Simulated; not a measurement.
Harmonic frequencies (cm⁻¹) at PBE0-D4/def2-TZVP from the program: 162, 335, 373, 446, 490, 543, 617, 644, 707, 781, 890, 945, 951, 1010, 1209, 1280, 1395, 2263, 2291, 3131, 3221.

Q: Which molecule is it?
A. `C=C[SiH](F)F`
B. `FC1(F)C[SiH2]1`
C. `F[C@H]1[SiH2][C@@H]1F`
D. `F[C@H]1C[Si@@H]1F`

A: B.

Wall times of runs on species here: PBE0-D4/def2-TZVP vibrational analysis (4 runs), 3 to 3.5 min each. They ran on 2 threads of Arm Neoverse V1 or Arm Neoverse V2 (where recorded). Some shared hosts; development build.
